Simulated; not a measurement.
Ag(IH)(SiH3) (C3H7AgN2Si). Total charge 0; singlet. Geometry PBE-D4/def2-SVP.

```xyz
14

Ag    0.178    0.959   -1.117
C    -0.072   -0.428    0.486
C    -1.008   -1.866    2.008
C     0.341   -1.822    2.260
N    -1.218   -1.014    0.934
N     0.870   -0.946    1.324
Si    0.456    2.535   -2.929
H    -2.124   -0.827    0.504
H    -1.810   -2.423    2.500
H     0.945   -2.334    3.014
H     1.857   -0.697    1.246
H    -0.418    2.276   -4.145
H     1.858    2.607   -3.511
H     0.146    3.980   -2.574
```

In the def2 sets Ag takes a core potential; there is no spin–orbit coupling. B3LYP takes the VWN-RPA correlation. No other spin state of charge 0 was run. Another isomer (singlet) lies 0.06 eV lower at PBE-D4/def2-SVP; other spin states weren't run for this one.

**Question.** Estimate the orbital energies around the gap (eV) with PBE-D4/def2-SVP, r2SCAN-D4/def2-TZVP, B3LYP-D4/def2-TZVP, PBE0-D4/def2-SVP, r2SCAN0-D4/def2-TZVP.

**Answer.** 
```tsv
orbital	PBE-D4/def2-SVP	r2SCAN-D4/def2-TZVP	B3LYP-D4/def2-TZVP	PBE0-D4/def2-SVP	r2SCAN0-D4/def2-TZVP
HOMO−13	-11.92	-12.36	-13.26	-13.65	-13.88
HOMO−12	-11.64	-12.03	-13.03	-13.35	-13.53
HOMO−11	-11.26	-11.83	-12.74	-13.00	-13.38
HOMO−10	-9.21	-9.61	-10.58	-10.88	-11.13
HOMO−9	-8.70	-9.02	-9.81	-10.12	-10.29
HOMO−8	-7.50	-7.80	-8.82	-9.10	-9.34
HOMO−7	-7.22	-7.57	-8.66	-8.93	-9.18
HOMO−6	-6.79	-7.12	-8.30	-8.59	-8.86
HOMO−5	-6.76	-7.11	-8.30	-8.59	-8.86
HOMO−4	-6.75	-7.05	-7.75	-7.96	-8.12
HOMO−3	-6.35	-6.73	-7.53	-7.65	-7.93
HOMO−2	-6.28	-6.60	-7.41	-7.57	-7.78
HOMO−1	-6.01	-6.33	-7.25	-7.43	-7.67
HOMO	-4.54	-4.82	-5.36	-5.43	-5.64
LUMO	-1.53	-1.46	-0.93	-0.63	-0.62
LUMO+1	-1.18	-1.07	-0.53	-0.15	-0.13
LUMO+2	-0.64	-0.42	-0.38	0.01	0.10
LUMO+3	-0.47	-0.11	-0.30	0.35	0.44
LUMO+4	0.30	0.51	0.72	1.05	1.15
LUMO+5	1.00	1.18	1.02	1.75	1.77
```

Wall-clock times with 14 atoms in the input: PBE-D4/def2-SVP single point, 2 s; PBE0-D4/def2-SVP single point, 2.9 s; B3LYP-D4/def2-TZVP single point, 6 s; r2SCAN-D4/def2-TZVP single point, 7.5 s; r2SCAN0-D4/def2-TZVP single point, 9.5 s. They ran on 4 threads of Arm Neoverse V1. Launch command: `dft run in.yaml --threads 4 --pin off --events-out ev --progress --plain --max-ram 4787MiB`. This isn't a like-for-like benchmark. The hosts were shared with other jobs. The program was a development build.
